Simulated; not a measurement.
Reactions of CH7BFNSi, SMILES `C[SiH](F)BN`.

Computed with an electronic-structure code on PBE0-D4/def2-TZVP structures; ΔE is electronic, products minus reactants. CCSD(T)/CBS is the MP2 limit (def2-TZVPP, def2-QZVPP) plus CCSD(T) − MP2 in def2-TZVPP, frozen cores. This one scheme is used for every species, atoms too. For atomizations the MP2-based limit and the directly extrapolated one differ by several kJ/mol either way, and by 10 to 25 for some Ge, Se and Sn compounds, so smaller differences from it don't rank the levels. DFT in def2-TZVPP. Open shells (•) are unrestricted, without spin–orbit coupling. Spin–orbit coupling would lower the free atoms: a little for B, C, F, Si. Bonds to Ge, Se are less sure, by a few kJ/mol each and by 10 to 20 or more in all where they break to atoms, as the def2 sets lack core-valence functions. Scalar relativity is left out up to krypton. Each species was taken in one conformer, which may not be the lowest.

```json
{"reaction": "`C[SiH](F)BN` → `NBF` + `C[SiH]`", "PBE0-D4 (kJ/mol)": "228"}
{"reaction": "`C[SiH](F)BN` + `O[SiH](O)S` → `C[SiH](F)S[SiH](O)O` + `BN`", "PBE0-D4 (kJ/mol)": "-102"}
{"reaction": "`C[SiH](F)BN` → B• + C• + F• + 7 H• + N• + Si•", "PBE0-D4 (kJ/mol)": "4481"}
{"reaction": "`C[SiH](F)BN` + H–F → `C[SiH](F)F` + `BN`", "PBE0-D4 (kJ/mol)": "-164"}
{"reaction": "`C[SiH](F)BN` + H₂Se → `C[SiH](F)[SeH]` + `BN`", "PBE0-D4 (kJ/mol)": "-85"}
{"reaction": "`C[SiH](F)BN` + `[SH][GeH3]` → `NB[S][GeH3]` + `C[SiH2]F`", "PBE0-D4 (kJ/mol)": "-83"}
{"reaction": "`C[SiH](F)BN` → `BN(C)[SiH2]F`", "PBE0-D4 (kJ/mol)": "20"}
{"reaction": "`C[SiH](F)BN` + `NC([SiH3])S` → `NBC(N)S` + `C[SiH](F)[SiH3]`", "PBE0-D4 (kJ/mol)": "-21"}
{"reaction": "`C[SiH](F)BN` + `BS` → `C[SiH](F)BS` + `BN`", "PBE0-D4 (kJ/mol)": "-1"}
{"reaction": "`C[SiH](F)BN` + SiH₄ → `C[SiH](F)B[SiH3]` + NH₃", "PBE0-D4 (kJ/mol)": "161"}
```

(1) Give the CCSD(T)/CBS values in the same order. (An estimate is asked.)

Largest T1 diagnostic: 0.015, for `BS`.

## Answers

(1) Computed: 221, -104, 4482, -176, -90, -87, 6, -14, -2, 162 kJ/mol.

Wall times of runs on species here (2 to 14 atoms): PBE0-D4/def2-TZVPP single point (22 runs), 0.15 to 6 s each on 2 to 4 threads, plus one NVIDIA H100 GPU for one of the runs; PBE0-D4/def2-TZVP relaxation (22 runs), 0.76 to 82 s each on 2 to 4 threads, plus one NVIDIA H100 GPU for one of the runs; MP2/def2-QZVPP single point (14 runs), 7.5 to 30 s each on 2 to 4 threads, plus one NVIDIA H100 GPU for one of the runs; PBE0-D4/def2-TZVP vibrational analysis (19 runs), 1.2 s to 2.5 min each on 2 to 4 threads. They ran on various AMD EPYC, Arm Neoverse and Intel Xeon processors (where recorded). Some hosts and some GPUs were shared, and the program was a development build.
